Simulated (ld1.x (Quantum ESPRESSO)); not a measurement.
## Cs (Z = 55): RRKJ pseudisation with Wu–Cohen, scalar-relativistic reference atom.

```
Element                 : Cs (Z = 55)
Generator               : ld1.x (Quantum ESPRESSO) 7.5
Type                    : norm-conserving RRKJ (Kleinman–Bylander form)
Functional              : Wu–Cohen
Relativity              : scalar-relativistic
Frozen core             : [Kr] 4d10 5s2
Valence charge          : 7
Reference configuration : 5p6 5d0 6s1 6p0
Partial waves           : 6s (bound): rc 3.25 bohr; 5p (bound): rc 2.45 bohr; 5d (bound, empty): rc 3.55 bohr
Local potential         : all-electron potential smoothed inside 1.85 bohr (lloc = -2)
Core correction         : none
rho0                    : 0.005
```

(1) Does this generation succeed?

## Answers

(1) No. ld1.x (Quantum ESPRESSO) 7.5 stopped with "compute_chi: n is too large": the Bessel-function wave could not be built (negative determinant in compute_phi), and the routine for χ then failed on it.

The calculation behind this lasted 0.52 s of wall time on one thread (processor not recorded).
